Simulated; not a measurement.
Reactions of `O=C[SiH2]Cl`.

Isolated molecules relaxed with PBE0-D4/def2-TZVP; ΔE leaves out vibrations. CBS: MP2 limit from def2 TZ/QZ plus the TZ coupled-cluster correction, frozen cores. This one scheme is used for every species. DFT in def2-TZVPP. Elements past krypton have def2 core potentials. For Br, In outer-core shells are correlated without core-valence functions, which leaves a few kJ/mol of doubt a bond. Scalar relativity is left out up to krypton. One conformer a species, not always the lowest.

```
                                                                                         reaction  CCSD(T)/CBS(def2) (kJ/mol)
                                                    `O=C[SiH2]Cl` + `FCS` → `FCS[SiH2]Cl` + `C=O`                           ?
`O=C[SiH2]Cl` + `[SiH3][O][In]([SH])[O][SiH3]` → `O=C[SiH]([SiH3])Cl` + `[OH][In]([SH])[O][SiH3]`                          97
                                      `O=C[SiH2]Cl` + `OC[SiH2]Br` → `O=C[SiH2]Br` + `OC[SiH2]Cl`                           ?
                                                    `O=C[SiH2]Cl` + `CCN` → `CCN[SiH2]Cl` + `C=O`                           ?
                                          `O=C[SiH2]Cl` + `CO[SiH3]` → `[SiH3]OC[SiH2]Cl` + `C=O`                          -9
                                                    `O=C[SiH2]Cl` + `CBO` → `CBOC=O` + `[SiH3]Cl`                         -20
                                  `O=C[SiH2]Cl` + `CN(C)N[SiH3]` → `[SiH3]N[SiH2]Cl` + `CN(C)C=O`                        -319
                                        `O=C[SiH2]Cl` + `OC[SiH2]S` → `O=COC[SiH2]S` + `[SiH3]Cl`                         -62
                                                         `O=C[SiH2]Cl` + H–F → `O=C[SiH2]F` + HCl                         -32
                                  `O=C[SiH2]Cl` + `NB(O)[SiH2]F` → `O=C[SiH2][SiH2]F` + `NB(O)Cl`                         -10
```

(1) Fill in the missing values. (Best estimate.)

Largest T1 diagnostic: 0.016, for `[OH][In]([SH])[O][SiH3]`.

## Answers

(1) Computed: `O=C[SiH2]Cl` + `FCS` → `FCS[SiH2]Cl` + `C=O`: -78.4 kJ/mol; `O=C[SiH2]Cl` + `OC[SiH2]Br` → `O=C[SiH2]Br` + `OC[SiH2]Cl`: +0.9 kJ/mol; `O=C[SiH2]Cl` + `CCN` → `CCN[SiH2]Cl` + `C=O`: -88.7 kJ/mol.

Wall-clock times of runs on species here (2 to 15 atoms): PBE0-D4/def2-TZVPP single point (28 runs), 0.15 to 9.5 s each on 2 to 4 threads, plus one NVIDIA H100 GPU for 2 of the runs; PBE0-D4/def2-TZVP relaxation (28 runs), 0.65 s to 2.7 min each on 2 to 4 threads, plus one NVIDIA H100 GPU for 2 of the runs; CCSD(T)/def2-TZVPP single point (28 runs), 0.25 s to 13 min each on 2 to 4 threads, plus one NVIDIA H100 GPU for 2 of the runs; PBE0-D4/def2-TZVP vibrational analysis (21 runs), 1.2 s to 3.4 min each on 2 to 4 threads. They ran on various AMD EPYC, Arm Neoverse and Intel Xeon processors (where recorded). Some hosts and some GPUs were shared, so the times are rough. The program was a development build.
